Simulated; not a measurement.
Input: A basis named .json is the Basis Set Exchange file of that set.

Input:
```yaml
crystal:
  periodic: [false, false, false]
  atoms:
    - {symbol: In, position_ang: [-0.00000000, -0.00000000, -0.27269741]}
    - {symbol: O, position_ang: [0.00000000, 0.00000000, 1.67027163]}
basis:
  gaussian:
    orbitals: def2-QZVPP.json
    fitting: {mean_field: def2-universal-jkfit, correlation: def2-QZVPP-RIFIT.json}
magnetization: {spin_polarized: true, initial_magnetization: 1}
correlation: {method: mp2, electrons: outside_noble_gas}
```

Task: Predict the final energy.

Result: -264.34284 Eh (RI-MP2/def2-QZVPP). The basis has 139 functions, with the def2 effective core potential on In. The reference is the unrestricted Hartree–Fock doublet with its hole in a π orbital (²Π, ⟨S²⟩ = 0.760). Ten core orbitals (O 1s and In 4s, 4p and 4d) are frozen, so In 4d is not correlated.
